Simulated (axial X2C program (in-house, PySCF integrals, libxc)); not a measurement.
**Working with the constants of AcBr**

A bond curve at the CCSD(T) level, two-component, was computed with an axial X2C code built on PySCF integrals (basis Ac dyall-cv3z [15s17p12d7f3g], Br dyall-cv3z [8s9p6d4f1g] (cores contracted in-house)) for the state Ω = 0 (closed shell). Its fit gives Re = 2.8104 Å, ωe = 202.7 cm⁻¹, ωexe = 0.382 cm⁻¹ and αe = 9.278e-05 cm⁻¹; the masses are 227.0277 and 78.9183 u. Two-component means X2C with spin–orbit coupling and atomic mean-field Coulomb and Gaunt terms.

Correlated methods: 18 electrons correlated (number of frozen shells: Ac 5 s, 4 p, 3 d, 1 f; Br 3 s, 2 p, 1 d), 350 virtual spin orbitals or spinors in MP2, 140 natural virtuals in coupled cluster.

Find the reduced mass, Be and the force constant.

From the CCSD(T) values: μ = 58.5614 u. Be = 16.8576/(μ Re²) = 0.03645 cm⁻¹. k = 5.8918×10⁻⁷ μ ωe² = 1.42 mdyn/Å.

Estimate De from a Morse curve and compare with the computed well depth of 4.527 eV to Ac + Br.

De(Morse) = ωe²/(4ωexe) = 3.334 eV against 4.527 eV computed, a ratio of 0.74. The extrapolation falls short: long-range attraction (ionic or ion–induced dipole) or a change of character along the curve can cause this.

Where do the fundamental and the first overtone lie?

ν(1←0) = ωe − 2ωexe = 201.9 cm⁻¹; ν(2←0) = 2ωe − 6ωexe = 403.1 cm⁻¹.

A Morse curve ties αe to the other constants (Pekeris). How well does that hold?

αe(Morse) = 6Be²/ωe × (√(ωexe/Be) − 1) = 8.797e-05 cm⁻¹; the CCSD(T) curve gives 9.278e-05 cm⁻¹, a ratio of 0.95.

Estimate the centrifugal constant by the Kratzer relation.

D = 4Be³/ωe² = 4.71e-09 cm⁻¹.

The state is one determinant whose occupation by symmetry is held fixed; it was picked as the lowest of a PBE0 search that is not exhaustive. De is counted from the lowest determinant-based energies of the atoms at the same level, without counterpoise correction. Coupled cluster ran in a truncated set of natural virtual spinors; the MP2 energy of the rest was added. (T) has no such correction and the atoms are truncated less, which lowers De at CCSD(T) by a hundredth of an eV or more.

Time and hardware: the calculation behind this (2 atoms in its input) took 3.4 min (wall time) on 2 threads of Arm Neoverse V2. The host was shared, so the time is rough.
